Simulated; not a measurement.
A set of 12 reactions (silylene loss), with CCSD(T)/CBS values in kJ/mol:

| reaction | ΔE |
| --- | --- |
| `[AlH2][SiH2][SiH3]` → `[AlH2][SiH3]` + `[SiH2]` | 248.1 |
| `CO[AsH][SiH3]` → `CO[AsH2]` + `[SiH2]` | 252.2 |
| `[NH2][Sn][O][SiH3]` → `[NH2][Sn][OH]` + `[SiH2]` | 346.6 |
| `[SiH3][Al]1[CH2][SiH2]1` → `[CH2]1[AlH][SiH2]1` + `[SiH2]` | 253.1 |
| `FCO[SiH2][SiH3]` → `FCO[SiH3]` + `[SiH2]` | 230.5 |
| `[SiH3][Ga]1[O][SiH2][S]1` → `[O]1[SiH2][S][GaH]1` + `[SiH2]` | 268.7 |
| `O[SiH](S)[SiH2][SiH3]` → `O[SiH]([SiH3])S` + `[SiH2]` | 245.0 |
| `[SiH3]O[SiH](S)Cl` → `O[SiH](S)Cl` + `[SiH2]` | 338.4 |
| `CNB(C)[SiH3]` → `CBNC` + `[SiH2]` | 216.9 |
| `[SiH3][O][GaH2]` → `[OH][GaH2]` + `[SiH2]` | 336.0 |
| `CO[SiH](N)O[SiH3]` → `CO[SiH](N)O` + `[SiH2]` | 342.0 |
| `[SiH3]N[SiH2][SiH2]Cl` → `N[SiH2][SiH2]Cl` + `[SiH2]` | 289.9 |

Computed with an electronic-structure code on PBE0-D4/def2-TZVP structures; ΔE is electronic, products minus reactants. CCSD(T)/CBS is the MP2 limit (def2-TZVPP, def2-QZVPP) plus CCSD(T) − MP2 in def2-TZVPP, frozen cores. This one scheme is used for every species. Functionals use def2-TZVPP. B3LYP here is the variant with VWN-RPA as its local correlation; programs differ in this. Elements past krypton have def2 core potentials. For As, Ga, Sn outer-core shells are correlated without core-valence functions, which leaves a few kJ/mol of doubt a bond. Scalar relativity is left out up to krypton. One conformer a species, not always the lowest.

Give the mean, mean absolute and largest difference (level minus CCSD(T)/CBS, kJ/mol) for: PBE-D4, r2SCAN-D4, B3LYP-D4, ωB97X-V, B2PLYP, PBE, r2SCAN, HF/def2-TZVPP, SCS-MP2/def2-TZVPP, CCSD/def2-TZVPP, CCSD(T)/def2-TZVPP, MP2/def2-QZVPP, SCS-MP2/def2-QZVPP, MP2/CBS(def2). (Estimate.)

Computed: 
```csv
level,mean,mean absolute,largest
PBE-D4,3.9,12.2,17.7
r2SCAN-D4,20.5,20.5,26.0
B3LYP-D4,-3.2,3.2,-4.5
ωB97X-V,8.9,8.9,12.5
B2PLYP,-5.7,5.7,-8.6
PBE,-4.8,11.4,-21.6
r2SCAN,18.1,18.1,23.5
HF/def2-TZVPP,-18.3,19.1,-33.4
SCS-MP2/def2-TZVPP,-0.2,5.6,8.8
CCSD/def2-TZVPP,-11.2,11.2,-15.0
CCSD(T)/def2-TZVPP,-6.7,6.7,-9.6
MP2/def2-QZVPP,15.4,15.4,19.9
SCS-MP2/def2-QZVPP,4.1,5.5,12.6
MP2/CBS(def2),18.0,18.0,21.6
```

The largest T1 diagnostic in the set is 0.017, for `[NH2][Sn][OH]` (customary mark 0.02).

CCSD(T)/CBS is a level of theory with its own doubt, and the functionals carry their triple-zeta basis error, so these figures describe this set and don't rank the functionals.

Wall times of runs on species here (3 to 15 atoms): PBE-D4/def2-TZVPP single point (25 runs), 0.3 to 6 s each on 2 to 4 threads, plus one NVIDIA H100 GPU for 2 of the runs; B3LYP-D4/def2-TZVPP single point (25 runs), 0.3 to 14 s each on 2 to 4 threads, plus one NVIDIA H100 GPU for 2 of the runs; MP2/def2-QZVPP single point (22 runs), 4.1 to 62 s each on 2 to 4 threads, plus one NVIDIA H100 GPU for 3 of the runs; PBE0-D4/def2-TZVP vibrational analysis (22 runs), 0.9 s to 13 min each on 2 to 4 threads, plus one NVIDIA H100 GPU for one of the runs. They ran on various AMD EPYC, Arm Neoverse and Intel Xeon processors (where recorded). Some hosts and some GPUs were shared, so the times are rough. The program was a development build.
